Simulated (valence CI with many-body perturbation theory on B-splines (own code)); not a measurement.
# Level structure of Ra LXXIII

Calculated by valence CI with perturbative core correlation (CI+MBPT): six valence electrons over a frozen Dirac-Fock core [Ne], radial functions for each j: 9 s, 9 p, 8 d, 6 f, 3 g, 1 h, with the one-electron correlation potential Σ1 (screened to all orders), the two-electron term Σ2, the three-electron term Σ3, Breit, model QED; selected single and double excitations, second order for the rest, scaled by the run's own slope (own B-spline code, finite nucleus).

The last digits are not significant, and no measured levels were compared; by estimate large intervals hold to a few tenths of a per cent, small ones and those within an open d or f shell to about a per cent. Among the levels kept, up to 1200 cm⁻¹ of a level comes from second order outside the variational space, and about a tenth of that is noise between levels of different J, which matters for small intervals.

Levels 1 to 45 of 46, with energies above the lowest level, (3s^2 3p1/2^2 3p3/2^2) J=2. "Leading %" is the weight of the configuration and term that name the level; weights of strongly mixed levels are sums over their largest components and can fall short, and the name can then belong to a minority configuration. In the jj column 3d3/2^4 stands for four electrons in 3d with j = 3/2. Lifetimes count E1, E2, E3, M1 and M2 decay at the calculated energies, and are blank where another channel may lead or the interval is too uncertain; long ones can be off by a factor of two.

| No. | Configuration | Term | J | E (Ry) | Leading % | Leading jj | g | Lifetime |
| --- | --- | --- | --- | --- | --- | --- | --- | --- |
| 1 | 3s²3p⁴ | ³P | 2 | 0.000 | 67 | 3s^2 3p1/2^2 3p3/2^2 (100 %) | 1.319 |  |
| 2 | 3s²3p⁴ | ¹S | 0 | 1.828 | 65 | 3s^2 3p1/2^2 3p3/2^2 (99 %) |  | 49.6 ms |
| 3 | 3s²3p³3d | ³D° | 2 | 21.628 | 32 | 3s^2 3p1/2^2 3p3/2 3d3/2 (100 %) | 1.039 | 66.8 ps |
| 4 | 3s²3p³3d | ³D° | 1 | 22.458 | 35 | 3s^2 3p1/2^2 3p3/2 3d3/2 (100 %) | 1.076 | 29.7 ps |
| 5 | 3s²3p³3d | ³F° | 3 | 22.461 | 27 | 3s^2 3p1/2^2 3p3/2 3d3/2 (99 %) | 1.064 | 208 ps |
| 6 | 3s²3p³3d | ³P° | 0 | 22.473 | 64 | 3s^2 3p1/2^2 3p3/2 3d3/2 (100 %) |  | 360 ms |
| 7 | 3s²3p³3d | ³F° | 4 | 35.137 | 51 | 3s^2 3p1/2^2 3p3/2 3d5/2 (100 %) | 1.238 | 33.1 ns |
| 8 | 3s²3p³3d | ³D° | 2 | 35.907 | 34 | 3s^2 3p1/2^2 3p3/2 3d5/2 (99 %) | 1.213 | 2.36 ps |
| 9 | 3s²3p³3d | ³D° | 3 | 37.523 | 46 | 3s^2 3p1/2^2 3p3/2 3d5/2 (99 %) | 1.207 | 795 fs |
| 10 | 3s²3p³3d | ³D° | 1 | 38.611 | 33 | 3s^2 3p1/2^2 3p3/2 3d5/2 (99 %) | 1.059 | 1.24 ps |
| 11 | 3s²3p²3d² | ³F | 2 | 44.201 | 41 | 3s^2 3p1/2^2 3d3/2^2 (100 %) | 0.759 | 21.7 ps |
| 12 | 3s²3p²3d² | ³P | 0 | 46.536 | 59 | 3s^2 3p1/2^2 3d3/2^2 (99 %) |  | 15.5 ps |
| 13 | 3s²3p²3d² | ³F | 3 | 58.205 | 33 | 3s^2 3p1/2^2 3d3/2 3d5/2 (99 %) | 1.065 | 1.47 ps |
| 14 | 3s²3p²3d² | ³P | 2 | 59.209 | 23 | 3s^2 3p1/2^2 3d3/2 3d5/2 (99 %) | 1.157 | 1.33 ps |
| 15 | 3s²3p²3d² | ¹G | 4 | 59.603 | 26 | 3s^2 3p1/2^2 3d3/2 3d5/2 (99 %) | 1.043 | 1.26 ps |
| 16 | 3s²3p²3d² | ³P | 1 | 59.723 | 38 | 3s^2 3p1/2^2 3d3/2 3d5/2 (99 %) | 1.493 | 1.26 ps |
| 17 | 3s²3p⁴ | ³P | 1 | 59.943 | 99 | 3s^2 3p1/2 3p3/2^3 (99 %) | 1.484 | 152 ps |
| 18 | 3s²3p⁴ | ¹D | 2 | 60.771 | 67 | 3s^2 3p1/2 3p3/2^3 (99 %) | 1.140 | 152 ps |
| 19 | 3s²3p²3d² | ³F | 4 | 72.992 | 32 | 3s^2 3p1/2^2 3d5/2^2 (99 %) | 1.173 | 756 fs |
| 20 | 3s²3p²3d² | ³P | 2 | 73.889 | 22 | 3s^2 3p1/2^2 3d5/2^2 (99 %) | 1.193 | 664 fs |
| 21 | 3s²3p²3d² | ³P | 0 | 76.280 | 62 | 3s^2 3p1/2^2 3d5/2^2 (98 %) |  | 600 fs |
| 22 | 3s3p⁵ | ³P° | 2 | 77.869 | 85 | 3s 3p1/2^2 3p3/2^3 (85 %) | 1.454 | 277 fs |
| 23 | 3s3p⁵ | ¹P° | 1 | 79.439 | 30 | 3s^2 3p1/2 3p3/2^2 3d3/2 (52 %) | 1.180 | 351 fs |
| 24 | 3s²3p³3d | ³F° | 2 | 80.633 | 44 | 3s^2 3p1/2 3p3/2^2 3d3/2 (98 %) | 1.025 | 71.3 ps |
| 25 | 3s²3p³3d | ⁵D° | 0 | 80.785 | 55 | 3s^2 3p1/2 3p3/2^2 3d3/2 (99 %) |  | 32.8 ps |
| 26 | 3s²3p³3d | ³D° | 1 | 81.072 | 35 | 3s^2 3p1/2 3p3/2^2 3d3/2 (78 %) | 1.018 | 473 fs |
| 27 | 3s²3p³3d | ³G° | 3 | 81.343 | 37 | 3s^2 3p1/2 3p3/2^2 3d3/2 (99 %) | 1.053 | 4.73 ps |
| 28 | 3s²3p³3d | ³G° | 4 | 81.976 | 50 | 3s^2 3p1/2 3p3/2^2 3d3/2 (100 %) | 1.032 | 918 ps |
| 29 | 3s²3p³3d | ³F° | 2 | 83.308 | 67 | 3s^2 3p1/2 3p3/2^2 3d3/2 (98 %) | 0.790 | 1.13 ps |
| 30 | 3s²3p³3d | ³D° | 3 | 84.576 | 35 | 3s^2 3p1/2 3p3/2^2 3d3/2 (99 %) | 1.153 | 85.9 fs |
| 31 | 3s²3p³3d | ³D° | 2 | 85.399 | 30 | 3s^2 3p1/2 3p3/2^2 3d3/2 (89 %) | 1.239 | 55.5 fs |
| 32 | 3s²3p³3d | ³S° | 1 | 86.035 | 30 | 3s^2 3p1/2 3p3/2^2 3d3/2 (88 %) | 1.380 | 55.0 fs |
| 33 | 3s²3p³3d | ³D° | 1 | 87.192 | 33 | 3s^2 3p1/2 3p3/2^2 3d3/2 (79 %) | 0.963 | 38.9 fs |
| 34 | 3s²3p³3d | ⁵D° | 4 | 93.772 | 53 | 3s^2 3p1/2 3p3/2^2 3d5/2 (100 %) | 1.292 | 212 ps |
| 35 | 3s²3p³3d | ³D° | 3 | 93.788 | 53 | 3s^2 3p1/2 3p3/2^2 3d5/2 (100 %) | 1.306 | 72.2 ps |
| 36 | 3s²3p³3d | ³F° | 4 | 94.903 | 72 | 3s^2 3p1/2 3p3/2^2 3d5/2 (99 %) | 1.168 | 377 ps |
| 37 | 3s²3p³3d | ³G° | 5 | 95.151 | 100 | 3s^2 3p1/2 3p3/2^2 3d5/2 (100 %) | 1.180 | 425 ps |
| 38 | 3s²3p³3d | ³D° | 1 | 95.342 | 48 | 3s^2 3p1/2 3p3/2^2 3d5/2 (99 %) | 0.856 | 3.17 ps |
| 39 | 3s²3p³3d | ¹S° | 0 | 95.542 | 56 | 3s^2 3p1/2 3p3/2^2 3d5/2 (99 %) |  | 3.60 ps |
| 40 | 3s²3p³3d | ³D° | 2 | 96.913 | 44 | 3s^2 3p1/2 3p3/2^2 3d5/2 (99 %) | 1.273 | 18.2 ps |
| 41 | 3s²3p³3d | ¹F° | 3 | 97.515 | 36 | 3s^2 3p1/2 3p3/2^2 3d5/2 (99 %) | 1.104 | 191 ps |
| 42 | 3s²3p³3d | ³D° | 2 | 97.813 | 47 | 3s^2 3p1/2 3p3/2^2 3d5/2 (98 %) | 1.121 | 791 fs |
| 43 | 3s²3p³3d | ³S° | 1 | 98.027 | 40 | 3s^2 3p1/2 3p3/2^2 3d5/2 (97 %) | 1.334 | 590 fs |
| 44 | 3s3p⁴3d | ⁵D | 2 | 98.065 | 32 | 3s 3p1/2^2 3p3/2^2 3d3/2 (93 %) | 1.388 | 740 fs |
| 45 | 3s3p⁴3d | ⁵P | 1 | 98.424 | 36 | 3s 3p1/2^2 3p3/2^2 3d3/2 (93 %) | 1.698 | 540 fs |

The ionisation energy to 3s²3p³ ²P°3/2 of the next ion comes out as 9047.5 eV (NIST: 9040 ± 70 eV (theoretical)). All 46 levels together are meant to be complete up to 98.700 Ry.

Run time: the calculation behind this took 7.6 min (wall time) on one thread of Intel Xeon at 2.3 GHz. The host was shared with other jobs, which can slow a run.
